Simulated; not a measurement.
The numbers below are computed, except where a source is named.
Effect of the nuclear size on the einsteinium ion Es2+, [Rn] 5f11. Level of theory: Dirac Kohn-Sham, exchange-only LDA, spin-unpolarised, spherical densities, finite nucleus; open shells fill j = l - 1/2 first; Fermi nuclear charge, rms radius 5.85 fm (a radial shooting solver on a logarithmic mesh with Libxc functionals). The rms radius is varied about that value; shifts are against it.

rms radius (fm)  total energy shift (eV)  density at nucleus (e/bohr^3)  1s1/2 shift (meV)  2s1/2 shift (meV)  5p1/2 shift (meV)  6s1/2 shift (meV)  6p1/2 shift (meV)  5f7/2 shift (meV)  7s1/2 (empty) shift (meV)
4.7272                              -256                      1.288e+07             -96700             -17600              -30.0              -63.7              -5.04               3.57                      -8.46
5.558                              -68.3                      1.154e+07             -25800              -4710              -8.04              -17.0              -1.35              0.955                      -2.26
5.8505                                 0                      1.115e+07              0.000              0.000              0.000              0.000              0.000              0.000                      0.000
6.2834                               103                      1.063e+07              39000               7110               12.2               25.7               2.05              -1.44                       3.41
7.2722                               348                      9.624e+06             131000              23900               41.2               86.4               6.92              -4.86                       11.5

Slopes of the eigenvalues against <r^2> in GHz/fm^2, as finite differences over the two radii next to the reference (eigenvalue slopes, not the field-shift constants of lines): 1s1/2 1830000, 2s1/2 333000, 5p1/2 569, 6s1/2 1200, 6p1/2 95.7, 5f7/2 -67.5, 7s1/2 (empty) 160.

Run times: 5 timed runs behind this needed 0.22 to 0.23 s of wall time each (median 0.23 s), on one thread (processor not recorded).
